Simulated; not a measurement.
Q: Name a neutral molecule of B, C, Si and H with size of the dipole moment (PBE/def2-TZVPP) between 0.65 and 0.95 D and size of the dipole moment (B3LYP/def2-TZVPP) between 0.60 and 0.90 D (PBE0-D4/def2-TZVP geometry).

A: `B[SiH](C)C` (0.83 D, 0.76 D); `B1C[SiH2]1` (0.95 D, 0.88 D); `B[SiH2]C` (0.75 D, 0.72 D); `B1CC[SiH2]1` (0.94 D, 0.80 D); `B/C=C/[SiH3]` (0.95 D, 0.84 D); `B1C[SiH2]C1` (0.93 D, 0.87 D). Other molecules can fit too; these were computed, each in one conformer that needn't be the lowest.

B3LYP here is the variant with VWN-RPA as its local correlation; programs differ in this.

Wall times of runs on species here: PBE0-D4/def2-TZVP vibrational analysis (5 runs), 48 s to 3.4 min each. They ran on 2 threads of Arm Neoverse V1 or Arm Neoverse V2. Shared hosts; development build.
